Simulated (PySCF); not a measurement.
Can point charges reproduce the dipole moment of `C=CC1=C(C)P1C(F)=C(F)F`?

Coordinates (GFN2-xTB, Å) and charges (e) from the PBE0/pcSseg-1 density (PySCF):

```csv
atom,x,y,z,Mulliken,IAO,Hirshfeld,ESP-fitted
C1,0.808,2.287,-1.620,-0.1221,-0.2793,-0.0747,-0.3594
C2,0.849,0.964,-1.741,-0.1930,-0.1515,-0.0445,-0.1568
C3,0.767,0.088,-0.622,-0.1724,-0.1423,-0.0449,+0.0163
C4,0.708,-1.137,-0.142,-0.3276,-0.1154,-0.0223,+0.2573
C5,0.659,-2.579,-0.392,-0.1560,-0.4319,-0.1050,-0.5871
P6,0.680,0.105,1.220,+0.4782,+0.4023,+0.0845,-0.2197
C7,-1.165,0.253,1.393,-0.1096,-0.0309,-0.0388,+0.1065
F8,-1.946,-0.183,0.382,-0.2673,-0.2597,-0.0836,-0.1803
C9,-1.739,0.764,2.476,+0.5613,+0.5012,+0.1353,+0.3148
F10,-1.025,1.209,3.505,-0.2415,-0.2419,-0.0670,-0.1314
F11,-3.037,0.912,2.706,-0.2371,-0.2345,-0.0698,-0.1401
H12,0.860,2.941,-2.473,+0.1248,+0.1612,+0.0558,+0.1782
H13,0.715,2.751,-0.650,+0.1312,+0.1589,+0.0473,+0.1998
H14,0.938,0.485,-2.708,+0.1102,+0.1601,+0.0554,+0.1577
H15,1.430,-3.090,0.185,+0.1414,+0.1689,+0.0582,+0.1850
H16,-0.309,-2.973,-0.078,+0.1464,+0.1736,+0.0594,+0.1933
H17,0.799,-2.786,-1.452,+0.1334,+0.1612,+0.0549,+0.1658
```

Question: Compute μ = Σ q r for each scheme (1 e·Å = 4.803 D) and compare with the dipole of the full density.

Answer: The full density gives (1.15, -1.04, -2.09) D, 2.60 D in size; dipole vectors point from the negative to the positive end.

```csv
scheme,μx,μy,μz,size (D),share of the full size (%),angle to the full dipole (°)
Mulliken,3.86,-0.85,0.52,3.98,153,66
IAO,3.81,-0.44,-0.26,3.84,148,57
Hirshfeld,1.61,-0.66,-0.93,1.97,76,29
ESP-fitted,1.23,-1.04,-2.06,2.62,101,2
```

Question: Which set comes closest?

Answer: Length of the difference vector: ESP-fitted 0.08 D, Hirshfeld 1.30 D, IAO 3.28 D, Mulliken 3.76 D. Closest: ESP-fitted. ESP charges are fitted to the potential around the molecule, whose slowest-falling term is the dipole's. The schemes that divide the density aren't constrained to reproduce the dipole.

Question: What is left for the Hirshfeld atoms' own dipoles?

Answer: The Hirshfeld atoms' densities add up to the full density, so μ = Σ q r + Σ (atomic dipoles). The atomic dipoles sum to (1.15, -1.04, -2.09) − (1.61, -0.66, -0.93) = (-0.46, -0.38, -1.16) D, 1.30 D in size.

Question: With the origin at the mean of the coordinates, (0.000, 0.001, -0.001) Å, which are the largest single terms, by size, of the Hirshfeld dipole along the direction of the full one?

Answer: C9 -1.99, F11 +1.30, F10 +1.21, C5 -0.82, H17 +0.69 D; all 17 atoms together +1.72 D. The single terms depend on the origin, their sum doesn't.

Question: Give the size of the full dipole in other units.

Answer: 2.60 D = 1.023 au = 0.541 e·Å = 8.67 × 10⁻³⁰ C·m.

Geometry: GFN2-xTB, one conformer, isolated molecule.

The values belong to the conformer `[CH2:1]=[CH:2][C:3]1=[C:4]([CH3:5])[P:6]1[C:7]([F:8])=[C:9]([F:10])[F:11]`: C1–C2–C3–C4 176°, C4–P6–C7–F8 -18°.

The PBE0/pcSseg-1 NMR shielding run behind this (17 atoms in its input) took 61 s on one thread of Intel Xeon Platinum 8488C, with a peak memory of 0.98 GiB. The host was shared with other jobs.
